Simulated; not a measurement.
The silver ion Ag2+, 45 electrons, occupied as [Ar] 3d10 4s2 4p5 4d9 5p1 (not the ground configuration). All-electron calculation, Dirac Kohn-Sham, PBE, spin-unpolarised, spherical densities, finite nucleus; open shells are shared between the two j in proportion to 2j + 1; Fermi nuclear charge, rms radius 4.5454 fm. Program: a radial shooting solver on a logarithmic mesh with Libxc functionals.

X-ray form factor f0, the Fourier transform of the density (f0(0) = 45):

| sin(theta)/lambda (1/angstrom) | f0 (electrons) |
|---|---|
| 0.05 | 44.349 |
| 0.1 | 42.607 |
| 0.15 | 40.218 |
| 0.2 | 37.564 |
| 0.25 | 34.879 |
| 0.3 | 32.301 |
| 0.4 | 27.774 |
| 0.5 | 24.267 |
| 0.6 | 21.662 |
| 0.8 | 18.063 |
| 1 | 15.292 |
| 1.25 | 12.216 |
| 1.5 | 9.690 |
| 2 | 6.665 |

Time and hardware: the run behind this took 0.19 s (wall time) on one thread (processor not recorded).
